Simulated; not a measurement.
Ideal-gas functions of C$_{3}$H$_{4}$Se$_{2}$, SMILES `C=CC(=[Se])[SeH]` at 500 K and 1 bar, from a frequency run at PBE0-D4/def2-TZVP.

Molar mass 197.98 g/mol, point group Cs (symmetry number 1), electronic degeneracy 1, moments of inertia 193.589, 414.456, 608.045 u Å². Harmonic wavenumbers (cm⁻¹, unscaled): 45, 179, 205, 283, 367, 399, 533, 689, 801, 896, 1000, 1005, 1020, 1220, 1340, 1421, 1667, 2388, 3158, 3174, 3261.

Use S(trans) = R[1.5 ln M + 2.5 ln T − 1.1517]; rotational temperatures θ = 24.2544 K / I; S(rot) = R[ln(√π/σ · √(T³/θAθBθC)) + 1.5]; for each mode x = 1.438777 ν̃/T, S = R[x/(eˣ − 1) − ln(1 − e⁻ˣ)] and H = RT x/(eˣ − 1); 1 cm⁻¹ = 0.0119627 kJ/mol; R = 8.31446 J/(mol·K).

Q: By hand: the entropy, in J/(mol·K).

A: Translation 185.6. Rotation: θ = 0.1253, 0.0585, 0.0399 K, giving 128.6. Vibration, mode by mode: 25.32, 13.92, 12.82, 10.25, 8.24, 7.61, 5.53, 3.86, 3.00, 2.42, 1.91, 1.89, 1.82, 1.15, 0.87, 0.72, 0.40, 0.07, 0.01, 0.01, 0.01, in all 101.8. Electronic 0.0. Sum 416.0 J/(mol·K).

Q: By hand: H − E and G − E in kJ/mol, counted from the electronic energy.

A: Zero-point energy ½ × 25051 × 0.0119627 = 149.8; thermal vibration 25.8; translation, rotation and pV give 4 RT = 16.6. H − E = 192.2 kJ/mol, and G − E = 192.2 − 500 × 416.0/1000 = -15.8 kJ/mol.

Vibration gives 24 % of the entropy, 25.3 J/(mol·K) of it from the mode under 150 cm⁻¹: soft modes count most, and the harmonic formula is weakest for them. The sum counts one conformer and one mirror image; others add a mixing term.

Wall-clock times of runs on this molecule (9 atoms): PBE0-D4/def2-TZVP relaxation, 55 s; PBE0-D4/def2-TZVP vibrational analysis, 3.8 min. They ran on 4 threads of Intel Xeon Platinum 8259CL. The hosts were shared, so the times are rough. The program was a development build.
